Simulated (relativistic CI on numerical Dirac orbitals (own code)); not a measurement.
**Line list: Electric-dipole lines, Cm69+**

Method of calculation: Dirac-Coulomb-Breit CI, separate exchange-only KLI orbitals for each configuration, model QED (radiative potential, 1s self-energy scaled to tabulated hydrogen-like ionisation energies), unscaled Slater integrals (own radial code, finite nucleus).

Configuration list (outside the closed core [Ne]): 3s2 3p6 3d9, 3s2 3p5 3d10, 3s 3p6 3d10, 3s2 3p6 3d8 4s, 3s2 3p6 3d8 4p, 3s2 3p4 3d10 4s, 3s2 3p6 3d8 4d, 3s2 3p5 3d9 4s, 3s2 3p6 3d8 4f, 3s2 3p4 3d10 4p, 3s2 3p4 3d10 4d, 3s2 3p5 3d9 4p, 3s2 3p6 3d7 4s2, 3s 3p5 3d10 4s, 3s2 3p6 3d7 4s 4p, 3s2 3p5 3d9 4d, 3s 3p5 3d10 4p, 3s2 3p6 3d8 5s, 3s2 3p5 3d9 4f, 3s 3p6 3d9 4s, 3s2 3p6 3d7 4s 4d, 3s2 3p6 3d7 4p2, 3s 3p5 3d10 4d, 3s2 3p5 3d8 4s2, 3s2 3p6 3d8 5p, 3p6 3d10 4s, 3s2 3p6 3d7 4p 4d, 3s2 3p6 3d8 5d, 3s 3p6 3d9 4p, 3s2 3p5 3d8 4s 4p, 3s2 3p6 3d8 5f, 3s2 3p6 3d8 5g, 3p6 3d10 4p, 3s2 3p6 3d7 4d2, 3s2 3p5 3d8 4s 4d, 3s2 3p5 3d8 4p2. Levels of other configurations are missing.

| λ vac (nm) | Lower | Upper | A (s⁻¹) | gf | Branching (%) |
| --- | --- | --- | --- | --- | --- |
| 0.26458 | 3s2 3p6 3d9 2D_5/2 [1] | 3s2 3p5 3d9 4d 2F°_7/2 [305] | 1.86e+14 | 1.56e+00 | 96.2 |
| 0.26467 | 3s2 3p6 3d9 2D_5/2 [1] | 3s2 3p5 3d9 4d 2D°_5/2 [304] | 2.07e+14 | 1.31e+00 | 96.1 |
| 0.26510 | 3s2 3p6 3d9 2D_3/2 [2] | 3s2 3p5 3d9 4d 2D°_3/2 [360] | 3.32e+14 | 1.40e+00 | 98.4 |
| 0.26520 | 3s2 3p6 3d9 2D_3/2 [2] | 3s2 3p5 3d9 4d 2F°_5/2 [357] | 2.92e+14 | 1.85e+00 | 98.1 |
| 0.26605 | 3s2 3p6 3d9 2D_5/2 [1] | 3s2 3p5 3d9 4d 2F°_7/2 [296] | 1.39e+14 | 1.18e+00 | 97.0 |
| 0.26690 | 3s2 3p6 3d9 2D_5/2 [1] | 3s2 3p5 3d9 4d 2D°_5/2 [290] | 2.04e+14 | 1.31e+00 | 98.5 |
| 0.28194 | 3s2 3p6 3d9 2D_3/2 [2] | 3s2 3p6 3d8 4f 2F°_5/2 [287] | 6.96e+14 | 4.98e+00 | 99.9 |
| 0.28253 | 3s2 3p6 3d9 2D_5/2 [1] | 3s2 3p6 3d8 4f 2D°_5/2 [232] | 1.15e+15 | 8.28e+00 | 99.4 |
| 0.28262 | 3s2 3p6 3d9 2D_5/2 [1] | 3s2 3p6 3d8 4f 2F°_7/2 [230] | 1.23e+15 | 1.18e+01 | 99.9 |
| 0.28292 | 3s2 3p6 3d9 2D_5/2 [1] | 3s2 3p6 3d8 4f 2P°_3/2 [226] | 1.07e+15 | 5.13e+00 | 99.3 |
| 0.28305 | 3s2 3p6 3d9 2D_3/2 [2] | 3s2 3p6 3d8 4f 2P°_3/2 [281] | 4.89e+14 | 2.35e+00 | 99.9 |
| 0.28323 | 3s2 3p6 3d9 2D_3/2 [2] | 3s2 3p6 3d8 4f 2F°_5/2 [277] | 5.52e+14 | 3.99e+00 | 99.9 |
| 0.28325 | 3s2 3p6 3d9 2D_3/2 [2] | 3s2 3p6 3d8 4f 2D°_3/2 [276] | 4.66e+14 | 2.24e+00 | 99.8 |
| 0.29586 | 3s2 3p6 3d9 2D_3/2 [2] | 3s2 3p6 3d8 4f 2P°_1/2 [247] | 1.22e+15 | 3.19e+00 | 100.0 |
| 0.29589 | 3s2 3p6 3d9 2D_5/2 [1] | 3s2 3p6 3d8 4f 2F°_7/2 [176] | 3.51e+14 | 3.69e+00 | 99.9 |
| 0.29597 | 3s2 3p6 3d9 2D_3/2 [2] | 3s2 3p6 3d8 4f 2D°_3/2 [246] | 1.00e+15 | 5.26e+00 | 96.5 |
| 0.29623 | 3s2 3p6 3d9 2D_3/2 [2] | 3s2 3p6 3d8 4f 2F°_5/2 [245] | 8.81e+14 | 6.96e+00 | 98.7 |
| 0.29671 | 3s2 3p5 3d10 2P°_3/2 [3] | 3s2 3p5 3d9 4f 2D_5/2 [382] | 7.48e+14 | 5.92e+00 | 99.2 |
| 0.29680 | 3s2 3p6 3d9 2D_5/2 [1] | 3s2 3p6 3d8 4f 2F°_7/2 [170] | 5.22e+14 | 5.52e+00 | 99.9 |
| 0.29684 | 3s2 3p6 3d9 2D_5/2 [1] | 3s2 3p6 3d8 4f 2D°_5/2 [169] | 7.41e+14 | 5.87e+00 | 99.9 |
| 0.29710 | 3s2 3p5 3d10 2P°_3/2 [3] | 3s2 3p5 3d9 4f 2P_3/2 [381] | 7.59e+14 | 4.02e+00 | 99.2 |
| 0.29797 | 3s2 3p5 3d10 2P°_3/2 [3] | 3s2 3p5 3d9 4f 2P_1/2 [377] | 7.21e+14 | 1.92e+00 | 99.3 |
| 0.29817 | 3s2 3p6 3d9 2D_5/2 [1] | 3s2 3p6 3d8 4f 2P°_3/2 [165] | 3.41e+14 | 1.82e+00 | 99.9 |
| 1.5696 | 3s2 3p6 3d8 4s 4F_9/2 [6] | 3s2 3p5 3d9 4s 4D°_7/2 [53] | 6.41e+12 | 1.89e+00 | 33.2 |
| 1.9518 | 3s2 3p6 3d8 4p 2G°_9/2 [12] | 3s2 3p6 3d8 4d 2H_11/2 [54] | 5.96e+12 | 4.08e+00 | 99.2 |
| 2.1404 | 3s2 3p6 3d8 4s 4F_9/2 [6] | 3s2 3p6 3d8 4p 4F°_9/2 [36] | 2.73e+12 | 1.87e+00 | 58.9 |
| 2.1412 | 3s2 3p6 3d8 4s 2D_5/2 [8] | 3s2 3p6 3d8 4p 2F°_7/2 [40] | 4.15e+12 | 2.28e+00 | 68.5 |
| 2.1545 | 3s2 3p6 3d8 4s 4F_7/2 [16] | 3s2 3p6 3d8 4p 4G°_9/2 [60] | 4.80e+12 | 3.34e+00 | 99.5 |
| 2.1570 | 3s2 3p6 3d8 4s 4F_9/2 [6] | 3s2 3p6 3d8 4p 4G°_11/2 [35] | 4.74e+12 | 3.97e+00 | 100.0 |
| 2.1648 | 3s2 3p6 3d8 4s 2G_9/2 [20] | 3s2 3p6 3d8 4p 2H°_11/2 [70] | 4.71e+12 | 3.97e+00 | 100.0 |

Terms are leading LS components. Brackets give the number of a level in order of energy, since labels repeat. The list gives strong lines, with weight on those to low levels, without lines whose two gauges differ by over a factor of 2.5, among the lowest 400 of 5278 levels, so that lines to higher ones, which can be the strongest, are missing. Levels whose partners in the same complex of configurations lie outside the list can be far off, and so can their lines. Rates are taken at the computed energies, electric ones in the length gauge.

At this charge energies of transitions that change n are usually good to better than 1 %, and those within a shell (Δn = 0) to a few per cent.

LS names give the leading component of a level, which can be under half, so a name can repeat, a term be missing and a line seem to break the LS rules.

The calculation behind this took 3.8 s (wall time) on one thread (processor not recorded).
